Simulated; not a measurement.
`O=CO[SiH2][SiH2]O` → C• + 6 H• + 3 O• + 2 Si•  (atomization)

Gas-phase electronic energies from the program, PBE0-D4/def2-TZVP geometries. CCSD(T)/CBS adds triple-zeta CCSD(T) − MP2 to the extrapolated MP2 energy (def2 sets, frozen cores). This one scheme is used for every species, atoms too. Functionals use def2-TZVPP. No spin–orbit coupling; open shells (•) take unrestricted orbitals. Spin–orbit coupling would lower the free atoms: a little for C, O, Si. One conformer a species, not always the lowest.

`O=CO[SiH2][SiH2]O`:

Z-matrix (Å, degrees):
```
Si
Si 1 2.351
O 1 1.720 2 111.9
H 1 1.483 2 114.3 3 -114.9
H 1 1.486 2 112.6 3 119.7
O 2 1.642 1 111.2 3 -75.1
H 2 1.485 1 108.9 3 166.7
H 2 1.492 1 107.6 3 49.3
C 3 1.316 1 119.9 2 45.3
H 6 0.964 2 112.6 1 42.2
O 9 1.205 3 125.1 1 -1.9
H 9 1.099 3 111.8 1 178.2
```

```json
{"species": "`O=CO[SiH2][SiH2]O`", "B2PLYP energy (Eh)": "-846.17971"}
{"species": "C•", "B2PLYP energy (Eh)": "-37.82703"}
{"species": "H•", "B2PLYP energy (Eh)": "-0.49861"}
{"species": "O•", "B2PLYP energy (Eh)": "-75.05191"}
{"species": "Si•", "B2PLYP energy (Eh)": "-289.25332"}
```

Question: Work out ΔE.

Answer: ΔE = 6 × (-0.49861) + 3 × (-75.05191) + 2 × (-289.25332) + (-37.82703) − (-846.17971) = 1.69865 Eh = +4459.8 kJ/mol. CCSD(T)/CBS gives +4526.5 kJ/mol.

Largest T1 diagnostic among the species: 0.015.

From PBE to PBE0 (25 % exact exchange), in def2-TZVPP and without D4, ΔE moves by −109.5 kJ/mol: exact exchange takes away binding that semilocal exchange gives to molecules. The D4 term adds +46.6 kJ/mol with B3LYP and +24.7 kJ/mol with PBE0; it sums over pairs of atoms, weighted by their polarisabilities, and B3LYP, whose exchange is more repulsive, gets the larger term.

B3LYP here is the variant with VWN-RPA as its local correlation; programs differ in this.

For atomizations the MP2-based limit and the directly extrapolated one differ by several kJ/mol either way, and by 10 to 25 for some Ge, Se and Sn compounds, so smaller differences from it don't rank the levels.

Wall times of runs on species here (12 atoms): PBE0-D4/def2-TZVPP single point, 2.1 s; CCSD(T)/def2-TZVPP single point, 4.2 s; PBE0-D4/def2-TZVP relaxation, 20 s. They ran on one NVIDIA H100 GPU, with 2 threads of AMD EPYC 7R13. The hosts and some GPUs were shared, and the program was a development build.
